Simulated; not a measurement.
Other settings, tried on RhCl tetraphenylporphyrin (C₄₄H₂₈ClN₄Rh).

```yaml
crystal:
  periodic: [false, false, false]
  atoms:
    - {symbol: C, position_ang: [6.734325, -3.889113, -0.015648]}
    - {symbol: C, position_ang: [6.128604, -3.539109, -1.232684]}
    - {symbol: C, position_ang: [4.913800, -2.837222, -1.238355]}
    - {symbol: C, position_ang: [4.291511, -2.477663, -0.025984]}
    - {symbol: C, position_ang: [4.905284, -2.832255, 1.191895]}
    - {symbol: C, position_ang: [6.120360, -3.534196, 1.195929]}
    - {symbol: C, position_ang: [2.996042, -1.729899, -0.035380]}
    - {symbol: C, position_ang: [3.050026, -0.327484, -0.044703]}
    - {symbol: C, position_ang: [4.278284, 0.437259, -0.041370]}
    - {symbol: C, position_ang: [3.923656, 1.760420, -0.041225]}
    - {symbol: C, position_ang: [2.477651, 1.808624, -0.044414]}
    - {symbol: N, position_ang: [1.963226, 0.526054, -0.066274]}
    - {symbol: C, position_ang: [1.729786, 2.996279, -0.035221]}
    - {symbol: C, position_ang: [2.477884, 4.291747, -0.024714]}
    - {symbol: C, position_ang: [2.837951, 4.914884, -1.236450]}
    - {symbol: C, position_ang: [3.541781, 6.128588, -1.229645]}
    - {symbol: C, position_ang: [3.892566, 6.732610, -0.012014]}
    - {symbol: C, position_ang: [3.536990, 6.117819, 1.198974]}
    - {symbol: C, position_ang: [2.833029, 4.903934, 1.193856]}
    - {symbol: C, position_ang: [0.327392, 3.050433, -0.044522]}
    - {symbol: C, position_ang: [-0.437197, 4.278712, -0.041672]}
    - {symbol: C, position_ang: [-1.760416, 3.924047, -0.040954]}
    - {symbol: C, position_ang: [-1.808483, 2.478022, -0.043546]}
    - {symbol: N, position_ang: [-0.525971, 1.963564, -0.065512]}
    - {symbol: C, position_ang: [-2.996084, 1.730252, -0.033985]}
    - {symbol: C, position_ang: [-4.291482, 2.478320, -0.026235]}
    - {symbol: C, position_ang: [-4.906581, 2.833021, 1.190900]}
    - {symbol: C, position_ang: [-6.122195, 3.533958, 1.193549]}
    - {symbol: C, position_ang: [-6.735457, 3.887847, -0.018723]}
    - {symbol: C, position_ang: [-6.128409, 3.537773, -1.235078]}
    - {symbol: C, position_ang: [-4.913043, 2.836806, -1.239212]}
    - {symbol: C, position_ang: [-3.049965, 0.327874, -0.042446]}
    - {symbol: C, position_ang: [-4.278197, -0.436776, -0.039374]}
    - {symbol: C, position_ang: [-3.923728, -1.759957, -0.040355]}
    - {symbol: C, position_ang: [-2.477795, -1.808269, -0.044014]}
    - {symbol: N, position_ang: [-1.963187, -0.525742, -0.064885]}
    - {symbol: C, position_ang: [-1.730032, -2.995912, -0.035329]}
    - {symbol: C, position_ang: [-2.478671, -4.290949, -0.027300]}
    - {symbol: C, position_ang: [-2.828942, -4.907740, 1.190234]}
    - {symbol: C, position_ang: [-3.531545, -6.122415, 1.193760]}
    - {symbol: C, position_ang: [-3.891715, -6.732855, -0.018043]}
    - {symbol: C, position_ang: [-3.546491, -6.123837, -1.234826]}
    - {symbol: C, position_ang: [-2.843830, -4.909469, -1.239892]}
    - {symbol: C, position_ang: [-0.327733, -3.049870, -0.043895]}
    - {symbol: C, position_ang: [0.436891, -4.278166, -0.041488]}
    - {symbol: C, position_ang: [1.760131, -3.923684, -0.041895]}
    - {symbol: C, position_ang: [1.808435, -2.477694, -0.044451]}
    - {symbol: N, position_ang: [0.525895, -1.963072, -0.065361]}
    - {symbol: H, position_ang: [7.687398, -4.439756, -0.011816]}
    - {symbol: H, position_ang: [6.605405, -3.814329, -2.186000]}
    - {symbol: H, position_ang: [4.435059, -2.560637, -2.190087]}
    - {symbol: H, position_ang: [4.419405, -2.551751, 2.138739]}
    - {symbol: H, position_ang: [6.590965, -3.805761, 2.153283]}
    - {symbol: H, position_ang: [5.282181, 0.000459, -0.041721]}
    - {symbol: H, position_ang: [4.574700, 2.640631, -0.041499]}
    - {symbol: H, position_ang: [2.560593, 4.437685, -2.188742]}
    - {symbol: H, position_ang: [3.818082, 6.605309, -2.182660]}
    - {symbol: H, position_ang: [4.444272, 7.685062, -0.007117]}
    - {symbol: H, position_ang: [3.809932, 6.587113, 2.156609]}
    - {symbol: H, position_ang: [2.551481, 4.417392, 2.140044]}
    - {symbol: H, position_ang: [-0.000580, 5.282726, -0.042527]}
    - {symbol: H, position_ang: [-2.640753, 4.574934, -0.041097]}
    - {symbol: H, position_ang: [-4.421135, 2.553103, 2.138145]}
    - {symbol: H, position_ang: [-6.593824, 3.805707, 2.150336]}
    - {symbol: H, position_ang: [-7.688882, 4.437874, -0.015687]}
    - {symbol: H, position_ang: [-6.604081, 3.812271, -2.189172]}
    - {symbol: H, position_ang: [-4.433445, 2.560127, -2.190445]}
    - {symbol: H, position_ang: [-5.281932, 0.000299, -0.038861]}
    - {symbol: H, position_ang: [-4.574794, -2.640119, -0.040559]}
    - {symbol: H, position_ang: [-2.544573, -4.424377, 2.137241]}
    - {symbol: H, position_ang: [-3.799709, -6.595437, 2.150855]}
    - {symbol: H, position_ang: [-4.442879, -7.685618, -0.014446]}
    - {symbol: H, position_ang: [-3.826134, -6.597503, -2.188432]}
    - {symbol: H, position_ang: [-2.571010, -4.428116, -2.191348]}
    - {symbol: H, position_ang: [-0.000224, -5.281928, -0.042153]}
    - {symbol: H, position_ang: [2.640282, -4.574850, -0.042990]}
    - {symbol: Rh, position_ang: [-0.000034, 0.000188, 0.037666]}
    - {symbol: Cl, position_ang: [0.000479, 0.001307, 2.318919]}
basis:
  gaussian: {orbitals: def2-SVP, fitting: {mean_field: def2-universal-jkfit}}
hamiltonian: {xc: {name: r2SCAN0}, dispersion: d3bjatm, pseudopotentials: {relativity: scalar}}
scf: {omitted_lower_state_checks: [starts]}
output: {forces: true}
```

```sh
$ dft run in.yaml --threads 4 --pin off --events-out ev --progress --plain --max-ram 66560MiB --backend cuda --devices 0, --max-vram 37GiB
```

Shortened log:

```
Functional definition: r2SCAN0
4495 factors; integrals over basis functions are off by at most 2.2e-1 eV
mean field evaluation 1: about -67525.9783 eV, gradient 1.0e2 eV
mean field evaluation 2: about -67533.8835 eV, gradient 8.8e1 eV
mean field evaluation 4: about -67553.1198 eV, gradient 9.5e0 eV
mean field evaluation 8: about -67553.3241 eV, gradient 5.1e-1 eV
mean field evaluation 16: about -67553.3931 eV, gradient 1.6e-3 eV
mean field -67553.39314119 eV, -2482.5414086042 hartree, gradient 5.1e-5 eV, S^2 0.000000; 0 other end points of the search recorded, 0 dependent functions left out
reference -67553.39316995 eV, -2482.5414096613 hartree; 177, 177 occupied and 684, 684 virtual orbitals, 4495 factors
Total energy: -67554.92165988 eV, -2482.5975806301 hartree
Relativity: scalar
Atom 0 force    -0.205296     0.119838     0.001552 eV/Å
Atom 1 force    -0.089482     0.052472     0.196432 eV/Å
Atom 2 force     0.078443    -0.044720     0.217224 eV/Å
Atom 3 force     0.371340    -0.218830     0.004198 eV/Å
Atom 4 force     0.075126    -0.043662    -0.214397 eV/Å
Atom 5 force    -0.088438     0.051304    -0.199241 eV/Å
Atom 6 force    -0.209602     0.124982    -0.022876 eV/Å
Atom 7 force    -0.294931     0.173929    -0.011394 eV/Å
Atom 8 force    -0.213068     0.316202    -0.001769 eV/Å
Atom 9 force    -0.021483    -0.378673    -0.001134 eV/Å
Atom 10 force    -0.169593    -0.295097    -0.013937 eV/Å
Atom 11 force     0.708684     0.190586     0.051938 eV/Å
Atom 12 force    -0.121410    -0.205712    -0.020743 eV/Å
Atom 13 force     0.216032     0.366704     0.005089 eV/Å
Atom 14 force     0.047735     0.077799     0.216206 eV/Å
Atom 15 force    -0.055133    -0.091479     0.196535 eV/Å
Atom 16 force    -0.118859    -0.205826     0.000951 eV/Å
Atom 17 force    -0.052476    -0.084848    -0.198251 eV/Å
Atom 18 force     0.045412     0.072884    -0.217572 eV/Å
Atom 19 force    -0.167248    -0.296948    -0.012478 eV/Å
Atom 20 force    -0.321646    -0.211441     0.000656 eV/Å
Atom 21 force     0.381985    -0.022550    -0.002258 eV/Å
Atom 22 force     0.295712    -0.167409    -0.015368 eV/Å
Atom 23 force    -0.192774     0.709572     0.050601 eV/Å
Atom 24 force     0.210778    -0.119901    -0.024075 eV/Å
Atom 25 force    -0.372355     0.211028     0.008542 eV/Å
Atom 26 force    -0.073751     0.042433    -0.213418 eV/Å
Atom 27 force     0.087727    -0.049558    -0.199430 eV/Å
Atom 28 force     0.205936    -0.119236     0.002799 eV/Å
Atom 29 force     0.092392    -0.051908     0.197558 eV/Å
Atom 30 force    -0.078958     0.045510     0.213804 eV/Å
Atom 31 force     0.294546    -0.175076    -0.018963 eV/Å
Atom 32 force     0.211702    -0.315308    -0.000806 eV/Å
Atom 33 force     0.020564     0.379029     0.000314 eV/Å
Atom 34 force     0.171710     0.299521    -0.012050 eV/Å
Atom 35 force    -0.712383    -0.188687     0.051750 eV/Å
Atom 36 force     0.116115     0.211655    -0.025105 eV/Å
Atom 37 force    -0.215413    -0.370538     0.008371 eV/Å
Atom 38 force    -0.043648    -0.076570    -0.211735 eV/Å
Atom 39 force     0.049722     0.088723    -0.199334 eV/Å
Atom 40 force     0.119789     0.206011     0.001128 eV/Å
Atom 41 force     0.053003     0.089668     0.197381 eV/Å
Atom 42 force    -0.042651    -0.078017     0.216255 eV/Å
Atom 43 force     0.177841     0.293709    -0.015715 eV/Å
Atom 44 force     0.317267     0.213078    -0.001999 eV/Å
Atom 45 force    -0.380599     0.020210     0.000012 eV/Å
Atom 46 force    -0.298553     0.169770    -0.012237 eV/Å
Atom 47 force     0.189113    -0.711639     0.050294 eV/Å
Atom 48 force    -0.378765     0.218908     0.001312 eV/Å
Atom 49 force    -0.190534     0.109175     0.379298 eV/Å
Atom 50 force     0.182586    -0.105487     0.365005 eV/Å
Atom 51 force     0.184448    -0.105913    -0.361752 eV/Å
Atom 52 force    -0.188250     0.107854    -0.379255 eV/Å
Atom 53 force    -0.375858     0.170883     0.005350 eV/Å
Atom 54 force    -0.240549    -0.335876     0.005569 eV/Å
Atom 55 force     0.106652     0.180695     0.365965 eV/Å
Atom 56 force    -0.110514    -0.187630     0.379458 eV/Å
Atom 57 force    -0.217765    -0.379388     0.000540 eV/Å
Atom 58 force    -0.110916    -0.188526    -0.379123 eV/Å
Atom 59 force     0.108410     0.185194    -0.360575 eV/Å
Atom 60 force    -0.170058    -0.377615     0.005853 eV/Å
Atom 61 force     0.336557    -0.240242     0.005048 eV/Å
Atom 62 force    -0.185714     0.106485    -0.361034 eV/Å
Atom 63 force     0.188500    -0.108126    -0.378658 eV/Å
Atom 64 force     0.378548    -0.218877     0.000470 eV/Å
Atom 65 force     0.188298    -0.108864     0.380911 eV/Å
Atom 66 force    -0.181795     0.104781     0.364057 eV/Å
Atom 67 force     0.374072    -0.171367     0.004715 eV/Å
Atom 68 force     0.239850     0.335506     0.004796 eV/Å
Atom 69 force    -0.107304    -0.184746    -0.362082 eV/Å
Atom 70 force     0.106549     0.188975    -0.378323 eV/Å
Atom 71 force     0.218906     0.378447     0.000578 eV/Å
Atom 72 force     0.111303     0.188735     0.380191 eV/Å
Atom 73 force    -0.103456    -0.183329     0.363554 eV/Å
Atom 74 force     0.171760     0.375320     0.005176 eV/Å
Atom 75 force    -0.336346     0.241336     0.006056 eV/Å
Atom 76 force     0.002244     0.001494     0.399100 eV/Å
Atom 77 force     0.000220    -0.000789    -0.485508 eV/Å
Dipole moment:    -0.000214    -0.000286    -0.475395 e Å
Checks for a lower state left out: starts
```

Run time 26 s (4 threads of AMD EPYC 7R13 on a shared host and a share (37 GiB) of an NVIDIA H100 80GB HBM3), peak host memory 3 GiB.

In the def2 sets Rh takes a core potential; there is no spin–orbit coupling.
